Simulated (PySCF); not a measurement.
# Structure from NMR data

Molecular formula: C₉H₁₃N. Simulated spectra:

1H NMR (500 MHz, computed): δ 2.54 (m, 1H), 2.25 (m, 1H), 2.18 (m, 1H), 2.14 (m, 1H), 2.12 (m, 1H), 2.11 (m, 1H), 2.05 (m, 1H), 1.99 (m, 1H), 1.71 (m, 1H), 1.50 (m, 1H), 1.32 (m, 1H), 1.18 (m, 1H), 0.90 (m, 1H).

13C{1H} NMR (computed): δ 126.0 (C), 34.3 (CH), 33.4 (CH2), 33.1 (CH), 30.1 (CH2), 28.5 (CH), 26.5 (CH2), 26.1 (CH2), 21.3 (CH2).

PySCF 2.14.0 with density-fitted response routines calculation with geometry from GFN2-xTB and PBE0/pcSseg-1 with gauge-including orbitals; relativity neglected, one computed conformer, no solvent.

Shifts are taken against calculated references (same method and geometry level): 1H and 13C vs TMS.

Task: Which candidate is it?
A. Cc1ccccc1N(C)C
B. CC(C)c1ccccc1N
C. N#C[C@@H]1CCC[C@@H]2CC[C@@H]21
D. CC(C)(C)c1cccnc1
E. CC(C)c1ccc(N)cc1
F. [H]/N=C/[C@@H]1C[C@@H]2C=C[C@H]1CC2

Result: C. 

The formula gives 4 degrees of unsaturation (2 rings in the answer). 9 carbon signals for 9 carbons: no two carbons are equivalent. Carbon types of the structure: 1 × C, 3 × CH, 5 × CH2, which accounts for all hydrogens. δC 126.0: nitrile carbon; typical of a nitrile. δC 34.3, 33.1: sp3 CH in a ring; a saturated carbon with 3 carbon neighbours and no heteroatom attached. δC 33.4, 30.1, 26.5, 26.1, 21.3: sp3 CH2 in a ring; a saturated carbon with 2 carbon neighbours and no heteroatom attached. δC 28.5: sp3 CH α to a nitrile; a saturated carbon with 3 carbon neighbours and no heteroatom attached. δH 2.14, 2.12, 2.11, 2.05, 1.99, 1.71, 1.50, 1.32, 1.18, 0.90: hydrogen on an sp3 CH2 in a ring.

The others: CC(C)c1ccc(N)cc1 would give 6 carbon signals, not 9; CC(C)c1ccccc1N would give 8 carbon signals, not 9; [H]/N=C/[C@@H]1C[C@@H]2C=C[C@H]1CC2 would give 12 signals for carbon-bound and other non-exchanging H, not 13; Cc1ccccc1N(C)C would give 8 carbon signals, not 9; CC(C)(C)c1cccnc1 would give 7 carbon signals, not 9.

Shifts are as computed. Against solution values, carbons near 30 ppm lie about +3 ppm off and those near 130 ppm about +5 ppm. Of 1211 compounds with measured shifts, 218 miss one by over three times the rms of a fit or turn the order of signals round; such compounds aren't used in these exercises. No couplings were computed; multiplicities are counted from neighbouring protons, with m where these are inequivalent, close in shift, in a saturated or five-membered ring or joined by F or P, and br s for small geminal =CH2 splittings.

Timing: 6 timed runs behind this (PBE0/pcSseg-1 NMR shielding; inputs of 23 atoms) took 36 to 81 s of wall time each (median 60 s), on one thread of Intel Xeon Platinum 8259CL (where recorded). Some hosts were shared with other jobs, which can slow a run.
